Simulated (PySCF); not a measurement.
Predicted microwave data (PBE0/pcSseg-1 in PySCF (dipole) on a GFN2-xTB geometry, gas phase) for one isomer of C5H9NO:

```
Rotational constants : A = 4647, B = 2526, C = 1755 MHz
Dipole components    : |μa| = 4.21 D, |μb| = 0.72 D, |μc| = 0.12 D
Inertial defect      : -20.88 u·Å²
κ                    : -0.47
```

Question: Which candidate fits, each taken in the one conformer that was computed?
A. `[CH2:1]=[CH:2][C@H:3]([CH3:4])[C:5]([NH2:6])=[O:7]` with C1–C2–C3–C4 -130°, C2–C3–C5–N6 -70°, C3–C5–N6–H 175° and 8°
B. `[O:1]=[C:2]1[CH2:3][CH2:4][CH2:5][CH2:6][NH:7]1` with O1–C2–C3–C4 161°, C2–C3–C4–C5 49°, C3–C4–C5–C6 -64°, C4–C5–C6–N7 51° (delta-valerolactam)
C. `[CH3:1][N:2]1[CH2:3][CH2:4][CH2:5][C:6]1=[O:7]` with C1–N2–C3–C4 168°, N2–C3–C4–C5 25°, C3–C4–C5–C6 -24°, C4–C5–C6–O7 -166°

Answer: B. It is O=C1CCCCN1, an asymmetric top, point group C1. The candidates at the same level (rigid rotor, commonest isotopes):

| SMILES | A (MHz) | B (MHz) | C (MHz) | μa (D) | μb (D) | μc (D) | Δ (u·Å²) | point group | rotor |
| --- | --- | --- | --- | --- | --- | --- | --- | --- | --- |
| C=C[C@H](C)C(N)=O | 3557 | 2279 | 1564 | 2.41 | 2.10 | 1.29 | -40.65 | C1 | asymmetric top |
| O=C1CCCCN1 | 4647 | 2526 | 1755 | 4.21 | 0.72 | 0.12 | -20.88 | C1 | asymmetric top |
| CN1CCCC1=O | 3806 | 3029 | 1777 | 2.26 | 3.33 | 0.21 | -15.16 | C1 | asymmetric top |

`C=C[C@H](C)C(N)=O` has A 23 % too low; `CN1CCCC1=O` has B 20 % too high. No structure here is proved a minimum.

Time and hardware: 3 timed runs behind this (PBE0/pcSseg-1 NMR shielding; inputs of 16 atoms) took 20 to 22 s of wall time each, on one thread (processor not recorded).
